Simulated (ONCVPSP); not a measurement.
Hf (Z = 72): ONCV pseudisation with PBE, scalar-relativistic reference atom.

ONCVPSP 4.0.1 was run on this input:

```
# ATOM AND REFERENCE CONFIGURATION
# atsym  z   nc   nv     iexc    psfile
  Hf 72.00   10    4        4      upf
#
#   n    l    f
    1    0    2.00
    2    0    2.00
    2    1    6.00
    3    0    2.00
    3    1    6.00
    3    2   10.00
    4    0    2.00
    4    1    6.00
    4    2   10.00
    4    3   14.00
    5    0    2.00
    5    1    6.00
    5    2    2.00
    6    0    2.00
#
# PSEUDOPOTENTIAL AND OPTIMIZATION
# lmax
    2
#
#   l,   rc,      ep,       ncon, nbas, qcut
    0    1.65    0.00    4    9    6.10
    1    1.75    0.00    4    7    7.50
    2    2.85    0.00    3    7    6.20
#
# LOCAL POTENTIAL
# lloc, lpopt,  rc(5),   dvloc0
    4    3    1.45    4.00
#
# VANDERBILT-KLEINMAN-BYLANDER PROJECTORs
# l, nproj, debl
    0    2    2.20
    1    1    3.60
    2    2    2.00
#
# MODEL CORE CHARGE
# icmod, fcfact, rcfact
    0    0.00    0.00
#
# LOG DERIVATIVE ANALYSIS
# epsh1, epsh2, depsh
   -4.00    5.00    0.02
#
# OUTPUT GRID
# rlmax, drl
    6.00    0.01
#
# TEST CONFIGURATIONS
# ncnf
    4
# nvcnf
#   n    l    f
    4
    5    0    2.00
    5    1    6.00
    5    2    2.00
    6    0    1.00
#
    4
    5    0    2.00
    5    1    6.00
    5    2    2.00
    6    0    0.00
#
    4
    5    0    2.00
    5    1    6.00
    5    2    1.00
    6    0    0.00
#
    4
    5    0    2.00
    5    1    6.00
    5    2    3.00
    6    0    0.00
#
```

Command:

```bash
oncvpsp.x < Hf.dat > Hf.out
```

The program printed (shortened: citation, most of the input echo, consistency checks and plot data are left out):

```
ONCVPSP  (Optimized Norm-Conservinng Vanderbilt PSeudopotential)
scalar-relativistic version 4.0.1

#   n    l    f        energy (Ha)
    1    0    2.00    -2.3993057E+03
    2    0    2.00    -4.1032280E+02
    2    1    6.00    -3.6025786E+02
    3    0    2.00    -9.3493473E+01
    3    1    6.00    -7.8539285E+01
    3    2   10.00    -6.0851548E+01
    4    0    2.00    -1.8835842E+01
    4    1    6.00    -1.3930869E+01
    4    2   10.00    -7.5950016E+00
    4    3   14.00    -6.1866015E-01
    5    0    2.00    -2.4627984E+00
    5    1    6.00    -1.3073203E+00
    5    2    2.00    -9.8817132E-02
    6    0    2.00    -1.8773180E-01

Reference configufation results
  iterations    34
  all-electron total energy (Ha)   -1.50782169D+04

Begin loop to  construct optimized pseudo wave functions
and semi-local pseudopoentials for all angular momenta

Calculating optimized projector #   1

 for l=   0

    Fraction of norm inside rc  0.907153
    Optimizing pswf for qcut=   6.09 a_B^-1,  ecut=  18.55 Ha
    Residual kinetic energy error=  1.70D-04 Ha

    Energy error per electron        Cutoff
         Ha          eV             Ha
         0.01000     0.27211       12.16
         0.00100     0.02721       15.76
         0.00010     0.00272       25.56
         0.00001     0.00027       85.36

Calculating optimized projector #   2

 for l=   0

    Fraction of norm inside rc  0.043715
    Optimizing pswf for qcut=   6.09 a_B^-1,  ecut=  18.55 Ha
    Residual kinetic energy error=  7.49D-05 Ha

    Energy error per electron        Cutoff
         Ha          eV             Ha
         0.01000     0.27211        8.89
         0.00100     0.02721       14.38
         0.00010     0.00272       18.21
         0.00001     0.00027       41.86

Calculating optimized projector #   1

 for l=   1

    Fraction of norm inside rc  0.825876
    Optimizing pswf for qcut=   7.50 a_B^-1,  ecut=  28.11 Ha
    Residual kinetic energy error=  3.18D-06 Ha

    Energy error per electron        Cutoff
         Ha          eV             Ha
         0.01000     0.27211        7.89
         0.00100     0.02721       18.73
         0.00010     0.00272       23.07
         0.00001     0.00027       26.48

   Wellstate for l =  2  n =  8
     eigenvalue =   1.9012
     asymptotic potential =   2.4012
     half-point radius =  5.7680

Calculating optimized projector #   1

 for l=   2

    Fraction of norm inside rc  0.690794
    Optimizing pswf for qcut=   6.20 a_B^-1,  ecut=  19.23 Ha
    Residual kinetic energy error=  1.97D-09 Ha

    Energy error per electron        Cutoff
         Ha          eV             Ha
         0.01000     0.27211        7.82
         0.00100     0.02721       10.46
         0.00010     0.00272       12.72
         0.00001     0.00027       14.58

Calculating optimized projector #   2

 for l=   2

    Fraction of norm inside rc  0.192821
    Optimizing pswf for qcut=   6.20 a_B^-1,  ecut=  19.23 Ha
    Residual kinetic energy error=  4.27D-08 Ha

    Energy error per electron        Cutoff
         Ha          eV             Ha
         0.01000     0.27211        9.11
         0.00100     0.02721       11.87
         0.00010     0.00272       14.14
         0.00001     0.00027       15.92

Construct Vanderbilt / Kleinmman-Bylander projectors

B matrix Hermiticity error, ll=   0
   1   2    2.5939E-04

  Orthonormal projector coefficients  4.2001E+00 -5.9732E-01

B matrix Hermiticity error, ll=   2
   1   2    9.3688E-05

  Orthonormal projector coefficients -5.2693E-01 -1.9416E-01

Pseudoatom total energy  -49.213761

Diagnostic tests using Vanderbilt-Kleinman-Bylander pseudopotentials
  1 or more projectors used as specified by nproj input data

   l    rcore       rmatch      e in        delta e   norm test  slope test

   0   1.6575155   1.7078413  -2.4627984  -0.0000004   1.0002073   1.0002060
   0   1.6575155   1.7078413  -0.1877318   0.0000039   1.0000444   1.0000393

   1   1.7596950   1.8131232  -1.3073203  -0.0000047   0.9999956   1.0000057

   2   2.8567606   2.9434980  -0.0988171  -0.0000010   1.0000362   1.0000328
   2   2.8567606   2.9434980   1.9011829   0.0000074   1.0000872   1.0000872

 Testing for bound ghosts
   n   l    E NL Schr. Eq   E Basis Diag.   E Cutoff

   1   0       -2.462799       -2.462797    127.49
   2   0       -0.187728       -0.108025    127.49

   2   1       -1.307325       -1.307281     50.17

   3   2       -0.098818       -0.097941     31.62

 Testing for highly-localized positive-energy ghosts
       l    <radius>/rc     E Basis Diag.   E Cutoff

Test configuration 0

   n   l     f        eae           eps        diff
   1   0  2.0000-2399.30568621
   2   0  2.0000 -410.32280412
   2   1  6.0000 -360.25786044
   3   0  2.0000  -93.49347343
   3   1  6.0000  -78.53928473
   3   2 10.0000  -60.85154841
   4   0  2.0000  -18.83584153
   4   1  6.0000  -13.93086894
   4   2 10.0000   -7.59500160
   4   3 14.0000   -0.61866015
   5   0  2.0000   -2.46279842   -2.46279881   -3.89D-07
   5   1  6.0000   -1.30732029   -1.30732495   -4.66D-06
   5   2  2.0000   -0.09881713   -0.09881809   -9.55D-07
   6   0  2.0000   -0.18773180   -0.18772786    3.94D-06

    Total energies and differences
      AE_ref= -1.50782169D+04  AE_tst= -1.50782169D+04  dif=  0.00D+00
      PS_ref= -4.92137610D+01  PS_tst= -4.92137610D+01  dif= -3.55D-14
      PSP excitation error=  3.55D-14

Test configuration 1

   n   l     f        eae           eps        diff
   1   0  2.0000-2399.56221865
   2   0  2.0000 -410.57774446
   2   1  6.0000 -360.51286416
   3   0  2.0000  -93.74834921
   3   1  6.0000  -78.79416547
   3   2 10.0000  -61.10635536
   4   0  2.0000  -19.09076714
   4   1  6.0000  -14.18576903
   4   2 10.0000   -7.84979571
   4   3 14.0000   -0.87331243
   5   0  2.0000   -2.71739516   -2.71846760   -1.07D-03
   5   1  6.0000   -1.56237824   -1.56305304   -6.75D-04
   5   2  2.0000   -0.33833498   -0.33835774   -2.28D-05
   6   0  1.0000   -0.40333574   -0.40302439    3.11D-04

    Total energies and differences
      AE_ref= -1.50782169D+04  AE_tst= -1.50779237D+04  dif=  2.93D-01
      PS_ref= -4.92137610D+01  PS_tst= -4.89206326D+01  dif=  2.93D-01
      PSP excitation error=  1.49D-05

Test configuration 2

   n   l     f        eae           eps        diff
   1   0  2.0000-2399.86452485
   2   0  2.0000 -410.87786526
   2   1  6.0000 -360.81309086
   3   0  2.0000  -94.04788888
   3   1  6.0000  -79.09371685
   3   2 10.0000  -61.40587446
   4   0  2.0000  -19.39047334
   4   1  6.0000  -14.48549530
   4   2 10.0000   -8.14945118
   4   3 14.0000   -1.17266053
   5   0  2.0000   -3.01650037   -3.01961620   -3.12D-03
   5   1  6.0000   -1.86045423   -1.86238964   -1.94D-03
   5   2  2.0000   -0.61387286   -0.61365480    2.18D-04

    Total energies and differences
      AE_ref= -1.50782169D+04  AE_tst= -1.50774026D+04  dif=  8.14D-01
      PS_ref= -4.92137610D+01  PS_tst= -4.84001218D+01  dif=  8.14D-01
      PSP excitation error=  6.05D-04

Test configuration 3

psatom: WARNING lschvkbb convergence error n,l,iter=   3   2   4
ea(ii),et,emin,emax -1.079857E-01 -1.187842E-01 -1.187842E-01 -1.187842E-01
run_config: WARNING for fully non-local PS atom, stg. 1
 WARNING no output for configuration 4

Test configuration 4

   n   l     f        eae           eps        diff
   1   0  2.0000-2399.49116991
   2   0  2.0000 -410.50343109
   2   1  6.0000 -360.43863766
   3   0  2.0000  -93.67510666
   3   1  6.0000  -78.72092045
   3   2 10.0000  -61.03279077
   4   0  2.0000  -19.01719429
   4   1  6.0000  -14.11196939
   4   2 10.0000   -7.77553866
   4   3 14.0000   -0.79887108
   5   0  2.0000   -2.64226604   -2.64258907   -3.23D-04
   5   1  6.0000   -1.49246562   -1.49227521    1.90D-04
   5   2  3.0000   -0.29249846   -0.29215396    3.45D-04

    Total energies and differences
      AE_ref= -1.50782169D+04  AE_tst= -1.50778497D+04  dif=  3.67D-01
      PS_ref= -4.92137610D+01  PS_tst= -4.88469493D+01  dif=  3.67D-01
      PSP excitation error=  3.09D-04
```

The run took about 3.8 s on one core of a shared server CPU.
